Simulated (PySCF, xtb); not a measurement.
cyclobutene (C₄H₆), SMILES C1=CCC1. Atoms are numbered in the order given.

```xyz
10

C      0.0000     0.6719    -0.8142
C      0.0000    -0.6719    -0.8142
C      0.0000    -0.7848     0.6995
C      0.0000     0.7848     0.6995
H      0.0000     1.4247    -1.6076
H      0.0000    -1.4247    -1.6076
H      0.8948    -1.2492     1.1479
H     -0.8948    -1.2492     1.1479
H     -0.8948     1.2492     1.1479
H      0.8948     1.2492     1.1479
```

Coordinates come from a B3LYP-D3(BJ)/def2-SVP optimisation.

Level of theory: C-PCM-PBE0/def2-SVP (PySCF 2.14.0).

The values are the electrostatic part of the solvation free energy, E(continuum) − E(gas) at the gas-phase geometry, in a cavity of scaled van der Waals radii (PySCF's table); cavitation and dispersion terms are not included. In vacuum the orbital gap is 7.70 eV. The dipole moment in vacuum is 0.17 D.

Computed values in water (ε = 78.36), dimethylsulfoxide (ε = 46.83), cyclohexanone (ε = 15.62):
| solvent | ε | ΔG(elec) (kcal/mol) | dipole (D) | gap (eV) |
|---|---|---|---|---|
| water | 78.36 | -1.1 | 0.24 | 7.71 |
| dimethylsulfoxide | 46.83 | -1.1 | 0.24 | 7.71 |
| cyclohexanone | 15.62 | -1.0 | 0.24 | 7.71 |

For comparison, GFN2-xTB/ALPB(water) (xtb, at the GFN2-xTB geometry, all terms of that model) gives -0.2 kcal/mol.
